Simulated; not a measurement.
C₂H₇AlZn (`[CH3][Zn][CH2][AlH2]`). The species carries charge 0 and has multiplicity 1.

```xyz
11

C    -0.906   -0.689    2.279
Zn    0.087   -0.385    0.639
C     1.098   -0.091   -1.000
Al    0.187    1.068   -2.231
H    -0.354   -0.318    3.145
H    -1.093   -1.755    2.431
H    -1.872   -0.179    2.252
H     1.262   -1.093   -1.414
H     2.058    0.324   -0.669
H    -0.845    0.472   -3.287
H     0.377    2.646   -2.146
```

Problem. List the harmonic frequencies (cm⁻¹, unscaled) at PBE0-D4/def2-TZVP. (An estimate is asked.)

Solution. Computed: 9i, 78, 109, 151, 157, 387, 464, 572, 613, 619, 671, 688, 698, 780, 836, 856, 1200, 1350, 1447, 1447, 1899, 1900, 3038, 3044, 3106, 3128, 3129.

Wall-clock time of a run on this molecule: PBE0-D4/def2-TZVP vibrational analysis, 40 s. It ran on one NVIDIA H100 GPU, with 2 threads of AMD EPYC 7R13. Shared host and GPU; development build.
